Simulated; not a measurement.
Results of a calculation; reference values are marked as such.
Bi3+, configuration [Kr] 4d10 4f14 5s2 5p5.5 5d10 6s2 5f0.5 (fractional occupations, a model configuration). Code: a radial shooting solver on a logarithmic mesh with Libxc functionals. Model: Dirac Kohn-Sham, BLYP, spin-unpolarised, spherical densities, finite nucleus; open shells fill j = l - 1/2 first; Fermi nuclear charge, rms radius 5.5211 fm.

Unscreened Slater integrals over Kohn-Sham orbitals (eV). Large and small components are both included. Empty in this configuration: 6p1/2.

integral,value
"F0(5f5/2,5f5/2)",7.3497
"F2(5f5/2,5f5/2)",3.5975
"F4(5f5/2,5f5/2)",2.2871
"F0(5f5/2,6s1/2)",8.9556
"G3(5f5/2,6s1/2)",2.6395
"F0(5f5/2,5d5/2)",9.6852
"F2(5f5/2,5d5/2)",2.8013
"F4(5f5/2,5d5/2)",1.4457
"G1(5f5/2,5d5/2)",2.3588
"G3(5f5/2,5d5/2)",1.3966
"G5(5f5/2,5d5/2)",0.97251
"F0(5f5/2,5d3/2)",9.7131
"F2(5f5/2,5d3/2)",2.7114
"G1(5f5/2,5d3/2)",2.2099
"G3(5f5/2,5d3/2)",1.3101
"F0(5f5/2,6p1/2)",8.6089
"G2(5f5/2,6p1/2)",3.5623
"F0(6s1/2,6s1/2)",12.333
"F0(6s1/2,5d5/2)",14.444
"G2(6s1/2,5d5/2)",3.1138
"F0(6s1/2,5d3/2)",14.535
"G2(6s1/2,5d3/2)",2.8504
"F0(6s1/2,6p1/2)",11.445
"G1(6s1/2,6p1/2)",7.7545
"F0(5d5/2,5d5/2)",20.131
"F2(5d5/2,5d5/2)",10.586
"F4(5d5/2,5d5/2)",7.1013
"F0(5d5/2,5d3/2)",20.445
"F2(5d5/2,5d3/2)",10.742
"G2(5d5/2,5d3/2)",10.723
"G4(5d5/2,5d3/2)",7.1969
"F0(5d5/2,6p1/2)",12.935
"G3(5d5/2,6p1/2)",1.8095
"F0(5d3/2,5d3/2)",20.777
"F2(5d3/2,5d3/2)",10.927
"F0(5d3/2,6p1/2)",13.000
"G1(5d3/2,6p1/2)",1.9779
"F0(6p1/2,6p1/2)",10.761

Time and hardware: the calculation behind this took 0.25 s of wall time on one thread (processor not recorded).
